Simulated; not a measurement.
All-electron atom: Pm XVIII in [Kr] 4d8. All-electron calculation, Dirac Kohn-Sham, BLYP, spin-unpolarised, spherical densities, finite nucleus; open shells are shared between the two j in proportion to 2j + 1; Fermi nuclear charge, rms radius 4.962 fm. Program: a radial shooting solver on a logarithmic mesh with Libxc functionals.

Normalised radial functions P(r) = r R(r) (large component), r in bohr:

```
   r/bohr * 3d5/2, o 4s1/2, + 4p1/2 (the largest magnitude, 2.1, reaches the edge; | marks zero, & curves that meet)
 0.001745                             & o
 0.001983                             & o
 0.002236                             & o
 0.002541                             &  o
 0.002888                             &  o
 0.003256                             &  o
 0.003701                             &  o
 0.004207                             *+  o
 0.004743                             *+  o
  0.00539                             *+  o
 0.006127                             *+  o
 0.006908                             *+   o
 0.007851                             *+   o
 0.008923                             * +  o
  0.01006                             * +  o
  0.01143                             * +  o
    0.013                             *  + o
  0.01465                             *  + o
  0.01665                             *   &
  0.01893                             |* o+
  0.02134                             |* o +
  0.02426                             |*o  +
  0.02757                             o*    +
  0.03108                            o| *    +
  0.03533                          o  | *    +
  0.04015                         o   |  *    +
  0.04527                       o     |   *   +
  0.05145                      o      |     * +
  0.05848                     o       |      &
  0.06593                     o       |     +  *
  0.07494                     o       |    +     *
  0.08517                       o     |  +          *
  0.09603                         o   +               *
   0.1091                          + o|                  *
    0.124                       +     |  o                  *
   0.1399                     +       |     o                 *
    0.159                  +          |        o                *
   0.1807                 +           |           o              *
   0.2037                  +          |           o              *
   0.2315                    +        |         o               *
   0.2631                        +    |      o                *
   0.2967                             +o                   *
   0.3372                        o    |     +          *
   0.3832                  o          |           +*
   0.4321             o               |         *     +
   0.4911         o                   |      *           +
   0.5582         o                   |   *               +
   0.6293          o                  | *                +
   0.7153             o               |*              +
   0.8129                 o           |*          +
   0.9166                     o       *       +
    1.042                        o    *    +
    1.184                           o *  +
    1.335                            o*+
    1.517                             &+
    1.724                             &
    1.944                             &
     2.21                             &
```

3d5/2: eigenvalue -1400.1 eV, 0 radial nodes, <r> = 0.237 bohr, 90 % of the charge inside 0.369 bohr. 4s1/2: eigenvalue -687.67 eV, 3 radial nodes at r = 0.0284, 0.113, 0.306 bohr, <r> = 0.572 bohr, 90 % of the charge inside 0.816 bohr. 4p1/2: eigenvalue -623.00 eV, 2 radial nodes at r = 0.0967, 0.297 bohr, <r> = 0.581 bohr, 90 % of the charge inside 0.837 bohr.

Cost: the calculation behind this took 0.11 s (wall time) on one thread (processor not recorded).
